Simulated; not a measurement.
`CC[O][AlH2]` + HI → `[AlH2][I]` + `CCO` at 600 K and 1 bar (ligand exchange at the Al–O bond).

Program: an electronic-structure code. Geometries: PBE0-D4/def2-TZVP. ΔE: electronic, gas phase. CBS: MP2 limit from def2 TZ/QZ plus the TZ coupled-cluster correction, frozen cores. def2 core potentials past Kr. For I outer-core shells are correlated without core-valence functions, which leaves a few kJ/mol of doubt a bond. One conformer a species, not always the lowest.

```tsv
species	CCSD(T)/CBS energy (Eh)	H − E (kJ/mol)	S (J/(mol·K))
`CC[O][AlH2]`	-397.53493	277.2	413.9
HI	-298.03592	31.6	227.0
`[AlH2][I]`	-540.69638	66.7	314.7
`CCO`	-154.88256	250.6	328.9
```

H − E and S are ideal-gas, rigid-rotor, harmonic terms from PBE0-D4/def2-TZVP, for one conformer and one mirror image of each species. 1 Eh = 2625.50 kJ/mol, R = 8.31446 J/(mol·K).

By hand: ΔE, ΔH, ΔS and ΔG.

ΔE = (-540.69638) + (-154.88256) − (-397.53493) − (-298.03592) = -0.00809 Eh = -21.2 kJ/mol. Δ(H − E) = 66.7 + 250.6 − 277.2 − 31.6 = 8.5, so ΔH = -12.7 kJ/mol. ΔS = 314.7 + 328.9 − 413.9 − 227.0 = 2.7 J/(mol·K). ΔG = -12.7 − 600 × (2.7)/1000 = -14.3 kJ/mol.

By hand: the equilibrium constant, and the temperature at which ΔG would vanish if ΔH and ΔS stayed fixed.

log₁₀ K = −ΔG/(RT ln 10) = 1.2. ΔH and −TΔS have one sign here, so there is no such temperature. One of them is within its doubt of zero, so this could turn.

The number of gas molecules stays the same, so ΔS is small and ΔH decides. A doubt of 5 kJ/mol in ΔE shifts log₁₀ K by 0.4 here. Other conformers and mirror images would add mixing entropy, several J/(mol·K) or more a flexible species. Modes under 60 cm⁻¹, often nearly free rotors, make the harmonic entropy too high. These are equilibria of isolated gas molecules and say nothing of rates. Largest T1 diagnostic: 0.012 (customary marks: 0.02 for closed shells, 0.045 for open ones).

Wall-clock times of runs on species here (2 to 11 atoms): PBE0-D4/def2-TZVP relaxation (4 runs), 2 to 45 s each; PBE0-D4/def2-TZVP vibrational analysis (4 runs), 3.6 s to 3.3 min each. They ran on 2 to 4 threads of Arm Neoverse V2 (where recorded). Some hosts were shared with other jobs. The program was a development build.
